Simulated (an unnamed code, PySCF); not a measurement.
Complex: HBr (SMILES Br) (first 2 atoms) with H4OSi (SMILES O[SiH3]); geometry from B3LYP-D3(BJ)/def2-TZVP.
(charge 0, multiplicity 1):
```xyz
8

Br    -0.6094    -1.1556    -0.0208
H     -0.1549    -0.4227     1.1354
O      0.4142     0.4928     2.6908
Si    -0.0908     0.1268     4.2355
H      1.0989     1.1549     2.5641
H      1.0380    -0.3805     5.0490
H     -1.1204    -0.9128     4.0636
H     -0.6578     1.3243     4.8970
```

Monomers are frozen at their geometry in the pair; levels with a basis set take the counterpoise correction.

Cores are frozen in the correlated methods. Filled d and f shells under p-block atoms count as core. CBS: X⁻³ extrapolation of the correlation energy, Hartree–Fock from the larger set.

Programs: the unnamed code with Gaussian orbitals; PySCF for the dispersion terms.

PBE/def2-TZVPPD gives -4.23 kcal/mol for the interaction energy.

Q: Where do these levels fall relative to PBE: PBE-D3(BJ)/def2-TZVPPD, r2SCAN/def2-TZVPPD, B3LYP/def2-TZVPPD, wB97M-V/def2-TZVPPD, B2PLYP/def2-TZVPPD, MP2/CBS(def2-TZVPPD, def2-QZVPPD), MP2/CBS(def2-TZVPPD, def2-QZVPPD) + ΔCCSD(T)/def2-TZVPPD.

A: PBE-D3(BJ)/def2-TZVPPD -1.01; r2SCAN/def2-TZVPPD -0.35; B3LYP/def2-TZVPPD 0.88; wB97M-V/def2-TZVPPD -0.12; B2PLYP/def2-TZVPPD 0.41; MP2/CBS(def2-TZVPPD, def2-QZVPPD) -0.73; MP2/CBS(def2-TZVPPD, def2-QZVPPD) + ΔCCSD(T)/def2-TZVPPD -0.20 kcal/mol. 2 of 7 lie above PBE; the widest gap is to PBE-D3(BJ)/def2-TZVPPD.
